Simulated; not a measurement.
Charge is removed step by step from the 1s down level of the thorium ion Th87+, starting from 1s(up 1, down 1) 2s1. Calculated with a radial shooting solver on a logarithmic mesh with Libxc functionals: non-relativistic Kohn-Sham, TPSS, spin-polarised, spherical densities, point nucleus; open shells are filled with parallel spins first (spin-orbit coupling, left out, can overturn this in heavy ions); meta-GGA in the generalised Kohn-Sham scheme; relativity is left out, which matters for an element this heavy.

removed (e)  E - E(0) (eV)  eigenvalue (eV)
0                    0.000          -107648
0.25                 26949          -107939
0.5                  53968          -108209
0.75                 81050          -108435

The mean slope of the eigenvalue, de/dn, is 1050 eV per electron.

Cost: 4 timed runs behind this needed 0.04 to 0.07 s of wall time each, on one thread (processor not recorded).
